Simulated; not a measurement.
Results of a calculation; reference values are marked as such.
Ionisation ladder of californium, from Cf22+ to Cf43+. Each ion is in the ground configuration listed by NIST, and IE = E(next ion) - E(this ion). Level of theory: Dirac Kohn-Sham, relativistic LDA (MacDonald-Vosko exchange, VWN5 correlation), spin-unpolarised, spherical densities, finite nucleus; open shells fill j = l - 1/2 first; Fermi nuclear charge, rms radius 5.84 fm (estimated from 0.836 A^(1/3) + 0.57 fm) (a radial shooting solver on a logarithmic mesh with Libxc functionals).

| species | configuration | E (hartree) | IE, Delta-SCF (eV) | -e(HOMO) (eV) | HOMO | <r> HOMO (bohr) | IE, NIST (eV) | kind | error (eV) |
|---|---|---|---|---|---|---|---|---|---|
| Cf22+ | [Xe] 4f14 5d8 | -32807.2527 | 599.00 | 583.20 | 5d5/2 | 0.712 | 597 | theory | +2.0 |
| Cf23+ | [Xe] 4f14 5d7 | -32785.2399 | 630.85 | 614.86 | 5d5/2 | 0.706 | 630 | theory | +0.9 |
| Cf24+ | [Xe] 4f14 5d6 | -32762.0565 | 663.10 | 646.91 | 5d5/2 | 0.700 | 662 | theory | +1.1 |
| Cf25+ | [Xe] 4f14 5d5 | -32737.6881 | 695.72 | 679.35 | 5d5/2 | 0.693 | 695 | theory | +0.7 |
| Cf26+ | [Xe] 4f14 5d4 | -32712.1208 | 746.14 | 729.20 | 5d3/2 | 0.671 | 744 | theory | +2.1 |
| Cf27+ | [Xe] 4f14 5d3 | -32684.7008 | 780.26 | 763.14 | 5d3/2 | 0.665 | 778 | theory | +2.3 |
| Cf28+ | [Xe] 4f14 5d2 | -32656.0268 | 814.74 | 797.44 | 5d3/2 | 0.660 | 814 | theory | +0.7 |
| Cf29+ | [Xe] 4f14 5d1 | -32626.0857 | 849.56 | 832.09 | 5d3/2 | 0.654 | 847 | theory | +2.6 |
| Cf30+ | [Xe] 4f14 | -32594.8650 | 1004.9 | 986.67 | 5p3/2 | 0.625 | 1010 | theory | -5.1 |
| Cf31+ | [Kr] 4d10 4f14 5s2 5p5 | -32557.9338 | 1041.7 | 1023.3 | 5p3/2 | 0.621 | 1050 | theory | -8.3 |
| Cf32+ | [Kr] 4d10 4f14 5s2 5p4 | -32519.6537 | 1078.6 | 1060.1 | 5p3/2 | 0.617 | 1090 | theory | -11.4 |
| Cf33+ | [Kr] 4d10 4f14 5s2 5p3 | -32480.0166 | 1115.7 | 1097.1 | 5p3/2 | 0.613 | 1120 | theory | -4.3 |
| Cf34+ | [Kr] 4d10 4f14 5s2 5p2 | -32439.0164 | 1264.6 | 1244.1 | 5p1/2 | 0.557 | 1250 | theory | +14.6 |
| Cf35+ | [Kr] 4d10 4f14 5s2 5p1 | -32392.5437 | 1305.7 | 1285.1 | 5p1/2 | 0.553 | 1300 | theory | +5.7 |
| Cf36+ | [Kr] 4d10 4f14 5s2 | -32344.5594 | 1426.0 | 1405.0 | 5s1/2 | 0.542 | 1420 | theory | +6.0 |
| Cf37+ | [Kr] 4d10 4f14 5s1 | -32292.1560 | 1467.8 | 1446.9 | 5s1/2 | 0.539 | 1470 | theory | -2.2 |
| Cf38+ | [Kr] 4d10 4f14 | -32238.2171 | 1742.8 | 1707.1 | 4f7/2 | 0.304 | 1620 | theory | +122.8 |
| Cf39+ | [Kr] 4d10 4f13 | -32174.1706 | 1815.0 | 1778.7 | 4f7/2 | 0.301 | 1700 | theory | +115.0 |
| Cf40+ | [Kr] 4d10 4f12 | -32107.4718 | 1888.2 | 1851.4 | 4f7/2 | 0.298 | 1790 | theory | +98.2 |
| Cf41+ | [Kr] 4d10 4f11 | -32038.0815 | 1962.5 | 1925.2 | 4f7/2 | 0.295 | 1880 | theory | +82.5 |
| Cf42+ | [Kr] 4d10 4f10 | -31965.9608 | 2037.8 | 2000.0 | 4f7/2 | 0.293 | 1960 | theory | +77.8 |
| Cf43+ | [Kr] 4d10 4f9 | -31891.0713 | 2114.2 | 2075.9 | 4f7/2 | 0.290 | 2050 | theory | +64.2 |

Reference values: NIST Atomic Spectra Database (exp. = measured, semi-emp. = semi-empirical, theory = theoretical value adopted there). The ionisation energy per charge of the ion left behind rises most, in proportion, at Cf38+ ([Kr] 4d10 4f14), from 38.625 to 44.687 eV. Spin polarisation and multiplet splitting are left out, so open shells lie too high by an amount that depends on their filling.

Beside tabulated values, note that spin-unpolarised runs miss the spin-polarisation part of the exchange energy of open shells.

Time and hardware: 23 timed runs behind this took 0.11 to 0.16 s of wall time each (median 0.13 s), on one thread (processor not recorded).
